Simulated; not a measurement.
Consider the formal exchange of groups at the Si–O bond: `[NH2][Al]([SH])[O][SiH3]` + `CCCF` → `FCCC[SiH3]` + `[NH2][Al]([OH])[SH]`.

Calculated with an electronic-structure code (gas phase, PBE0-D4/def2-TZVP geometries, no zero-point term in ΔE). CCSD(T)/CBS adds triple-zeta CCSD(T) − MP2 to the extrapolated MP2 energy (def2 sets, frozen cores). DFT in def2-TZVPP. B3LYP here is the variant with VWN-RPA as its local correlation; programs differ in this. One conformer a species, not always the lowest.

```json
{"level": "PBE-D4", "ΔE (kcal/mol)": "25.7", "difference from CCSD(T)/CBS": "-3.3"}
{"level": "r2SCAN-D4", "ΔE (kcal/mol)": "28.9", "difference from CCSD(T)/CBS": "-0.1"}
{"level": "PBE0-D4", "ΔE (kcal/mol)": "27.2", "difference from CCSD(T)/CBS": "-1.8"}
{"level": "B3LYP-D4", "ΔE (kcal/mol)": "30.0", "difference from CCSD(T)/CBS": "1.0"}
{"level": "ωB97X-V", "ΔE (kcal/mol)": "28.9", "difference from CCSD(T)/CBS": "-0.1"}
{"level": "ωB97M-V", "ΔE (kcal/mol)": "28.6", "difference from CCSD(T)/CBS": "-0.4"}
{"level": "B2PLYP", "ΔE (kcal/mol)": "30.3", "difference from CCSD(T)/CBS": "1.3"}
{"level": "PBE", "ΔE (kcal/mol)": "25.9", "difference from CCSD(T)/CBS": "-3.1"}
{"level": "r2SCAN", "ΔE (kcal/mol)": "28.9", "difference from CCSD(T)/CBS": "-0.1"}
{"level": "PBE0", "ΔE (kcal/mol)": "27.4", "difference from CCSD(T)/CBS": "-1.6"}
{"level": "B3LYP", "ΔE (kcal/mol)": "30.3", "difference from CCSD(T)/CBS": "1.3"}
{"level": "HF/def2-TZVPP", "ΔE (kcal/mol)": "35.2", "difference from CCSD(T)/CBS": "6.2"}
{"level": "MP2/def2-TZVPP", "ΔE (kcal/mol)": "29.4", "difference from CCSD(T)/CBS": "0.4"}
{"level": "SCS-MP2/def2-TZVPP", "ΔE (kcal/mol)": "30.7", "difference from CCSD(T)/CBS": "1.7"}
{"level": "CCSD/def2-TZVPP", "ΔE (kcal/mol)": "30.0", "difference from CCSD(T)/CBS": "1.0"}
{"level": "CCSD(T)/def2-TZVPP", "ΔE (kcal/mol)": "29.2", "difference from CCSD(T)/CBS": "0.2"}
{"level": "HF/def2-QZVPP", "ΔE (kcal/mol)": "35.6", "difference from CCSD(T)/CBS": "6.6"}
{"level": "MP2/def2-QZVPP", "ΔE (kcal/mol)": "29.4", "difference from CCSD(T)/CBS": "0.4"}
{"level": "SCS-MP2/def2-QZVPP", "ΔE (kcal/mol)": "30.6", "difference from CCSD(T)/CBS": "1.6"}
{"level": "HF/CBS(def2)", "ΔE (kcal/mol)": "35.6", "difference from CCSD(T)/CBS": "6.6"}
{"level": "MP2/CBS(def2)", "ΔE (kcal/mol)": "29.1", "difference from CCSD(T)/CBS": "0.1"}
{"level": "CCSD/CBS(def2)", "ΔE (kcal/mol)": "29.7", "difference from CCSD(T)/CBS": "0.7"}
{"level": "CCSD(T)/CBS", "ΔE (kcal/mol)": "29.0", "difference from CCSD(T)/CBS": "0"}
```

Largest T1 diagnostic among the species: 0.011.

In def2-TZVPP, CCSD(T) changes the Hartree–Fock value by −5.9 kcal/mol (the triples alone add −0.8 kcal/mol) and MP2 changes it by −5.8 kcal/mol. From PBE to PBE0 (25 % exact exchange), in def2-TZVPP and without D4, ΔE moves by +1.5 kcal/mol.

CCSD(T)/CBS has its own doubt, a few kJ/mol and more with outer-core shells, so smaller differences from it don't rank the levels.

Wall times of runs on species here (8 to 14 atoms): PBE-D4/def2-TZVPP single point (4 runs), 1.1 to 2.9 s each; r2SCAN-D4/def2-TZVPP single point (4 runs), 1.8 to 6 s each; B97M-V/def2-TZVPP single point (3 runs), 3 to 4 s each; wB97M-V/def2-TZVPP single point (4 runs), 4.2 to 13 s each; PBE0-D4/def2-TZVP relaxation (4 runs), 10 to 44 s each; PBE0-D4/def2-TZVP vibrational analysis (3 runs), 40 to 74 s each. They ran on 2 to 4 threads of various AMD EPYC, Arm Neoverse and Intel Xeon processors (where recorded). Some hosts were shared with other jobs. The program was a development build.
